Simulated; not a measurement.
All-electron atom: Cn in [Rn] 5f14 6d10 7s1.75 6f0.25 (fractional occupations, a model configuration). All-electron calculation, Dirac Kohn-Sham, XLYP, spin-unpolarised, spherical densities, finite nucleus; open shells fill j = l - 1/2 first; Fermi nuclear charge, rms radius 6.07 fm (estimated from 0.836 A^(1/3) + 0.57 fm). Program: a radial shooting solver on a logarithmic mesh with Libxc functionals.

Radial electron density D(r) = 4 pi r^2 rho(r):

```
   r/bohr * D(r) (the largest magnitude, 226, reaches the edge; | marks zero)
0.0009719 |                 *
 0.001438 |                        *
 0.002129 |                                 *
 0.003125 |                                          *
 0.004625 |                                                *
 0.006845 |                                                *
  0.01005 |                                           *
  0.01487 |                                         *
  0.02201 |                                                 *
  0.03232 |                                                      *
  0.04782 |                                              *
  0.07078 |                                                  *
   0.1039 |                                                    *
   0.1538 |                                      *
   0.2276 |                                          *
   0.3341 |                     *
   0.4945 |                 *
   0.7318 |           *
    1.074 |     *
     1.59 |  *
    2.353 |*
    3.455 *
    5.113 *
    7.567 *
    16.44 *
    24.33 *
    35.72 *
    52.87 *
```

D(r) has 8 maxima, at r = 0.00556, 0.0308, 0.0893, 0.210, 0.487, 24.5, 25.1, 25.5 bohr, and minima at 0.0134, 0.0539, 0.154, 0.415, 24.9, 25.3 bohr, inside which lie 2.25, 10.52, 30.34, 63.64, 111.81, 111.81 electrons.

The calculation behind this took 0.59 s on one thread (processor not recorded).
